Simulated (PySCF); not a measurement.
Isomers of C3H9N3SSi3, mass 202.982 u with the commonest isotopes. Level of theory: PBE0/pcSseg-1 in PySCF (dipole) on a GFN2-xTB geometry, gas phase. One conformer each, none proved a minimum here; rigid rotors.

Question: Order these by dipole moment, largest first.
A. `[CH3:1][S:2][Si:3]([NH2:4])([SiH2:5][C:6]#[N:7])[SiH2:8][C:9]#[N:10]` with C1–S2–Si3–N4 58°, S2–Si3–N4–H 41° and 179°, S2–Si3–Si5–C6 -89°, S2–Si3–Si8–C9 -151°
B. `[CH3:1][S:2][Si@:3]([C:4]#[N:5])([SiH2:6][NH2:7])[SiH2:8][C:9]#[N:10]` with C1–S2–Si3–C4 56°, S2–Si3–Si6–N7 -177°, Si3–Si6–N7–H -58° and 164°, S2–Si3–Si8–C9 92°
C. `[CH3:1][S:2][Si@:3]([NH2:4])([C:5]#[N:6])[SiH2:7][SiH2:8][C:9]#[N:10]` with C1–S2–Si3–N4 52°, S2–Si3–N4–H -165° and 56°, S2–Si3–Si7–Si8 -64°, Si3–Si7–Si8–C9 -30°

Answer: A (5.30 D), C (3.25 D), B (2.86 D).

Question: Order these by rotational constant A, largest first.
A. `[CH3:1][S:2][Si@:3]([NH2:4])([C:5]#[N:6])[SiH2:7][SiH2:8][C:9]#[N:10]` with C1–S2–Si3–N4 52°, S2–Si3–N4–H -165° and 56°, S2–Si3–Si7–Si8 -64°, Si3–Si7–Si8–C9 -30°
B. `[CH3:1][S:2][Si:3]([NH2:4])([SiH2:5][C:6]#[N:7])[SiH2:8][C:9]#[N:10]` with C1–S2–Si3–N4 58°, S2–Si3–N4–H 41° and 179°, S2–Si3–Si5–C6 -89°, S2–Si3–Si8–C9 -151°
C. `[CH3:1][S:2][Si@:3]([C:4]#[N:5])([SiH2:6][NH2:7])[SiH2:8][C:9]#[N:10]` with C1–S2–Si3–C4 56°, S2–Si3–Si6–N7 -177°, Si3–Si6–N7–H -58° and 164°, S2–Si3–Si8–C9 92°

Answer: A (993.2 MHz), C (750.7 MHz), B (717.5 MHz).

Question: Order these by out-of-plane moment Σ m c² = (Ia + Ib − Ic)/2, smallest first.
A. `[CH3:1][S:2][Si:3]([NH2:4])([SiH2:5][C:6]#[N:7])[SiH2:8][C:9]#[N:10]` with C1–S2–Si3–N4 58°, S2–Si3–N4–H 41° and 179°, S2–Si3–Si5–C6 -89°, S2–Si3–Si8–C9 -151°
B. `[CH3:1][S:2][Si@:3]([NH2:4])([C:5]#[N:6])[SiH2:7][SiH2:8][C:9]#[N:10]` with C1–S2–Si3–N4 52°, S2–Si3–N4–H -165° and 56°, S2–Si3–Si7–Si8 -64°, Si3–Si7–Si8–C9 -30°
C. `[CH3:1][S:2][Si@:3]([C:4]#[N:5])([SiH2:6][NH2:7])[SiH2:8][C:9]#[N:10]` with C1–S2–Si3–C4 56°, S2–Si3–Si6–N7 -177°, Si3–Si6–N7–H -58° and 164°, S2–Si3–Si8–C9 92°

Answer: B (180.74 u·Å²), A (194.12 u·Å²), C (256.96 u·Å²).

```json
{"SMILES": "CS[Si](N)([SiH2]C#N)[SiH2]C#N", "point group": "C1", "Ia (u·Å²)": "704.32", "Ib (u·Å²)": "882.27", "Ic (u·Å²)": "1198.35", "κ": "0.02", "μa (D)": "3.82", "μb (D)": "3.12", "μc (D)": "1.94"}
{"SMILES": "CS[Si@](N)(C#N)[SiH2][SiH2]C#N", "point group": "C1", "Ia (u·Å²)": "508.86", "Ib (u·Å²)": "1045.87", "Ic (u·Å²)": "1193.24", "κ": "-0.79", "μa (D)": "3.10", "μb (D)": "0.58", "μc (D)": "0.78"}
{"SMILES": "CS[Si@](C#N)([SiH2]N)[SiH2]C#N", "point group": "C1", "Ia (u·Å²)": "673.25", "Ib (u·Å²)": "941.65", "Ic (u·Å²)": "1100.98", "κ": "-0.47", "μa (D)": "1.71", "μb (D)": "2.28", "μc (D)": "0.24"}
```

Time and hardware: 3 timed runs behind this (PBE0/pcSseg-1 NMR shielding; inputs of 19 atoms) took 61 to 92 s of wall time each, on one thread of Arm Neoverse V1 or Arm Neoverse V2. The hosts were shared, so the times are rough.
